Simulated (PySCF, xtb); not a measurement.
In(Cl)(OH)2(NH3) (ClH5InNO2), SMILES N.[OH][In]([OH])[Cl] (of its parts, which are bonded in the computed structure), neutral, multiplicity 1. Other conformers were not sampled.

Harmonic wavenumbers (cm⁻¹) from GFN2-xTB in xtb at its own minimum, in rising order: 53, 67, 86, 94, 115, 122, 203, 228, 279, 301, 394, 411, 425, 452, 696, 722, 1138, 1475, 1484, 3387, 3404, 3410, 3644, 3667.

Question: What does PBE-D3(BJ)/def2-SVP run with PySCF give at its own minimum? (Estimate from the structure and the level; the computed values follow.)

Answer: 46, 60, 98, 108, 134, 150, 164, 211, 332, 333, 541, 553, 564, 581, 798, 823, 1087, 1563, 1574, 3383, 3514, 3530, 3707, 3731. Paired by order, the mean absolute difference is 66 cm⁻¹ and the zero-point energies are 37.5 and 39.4 kcal/mol.
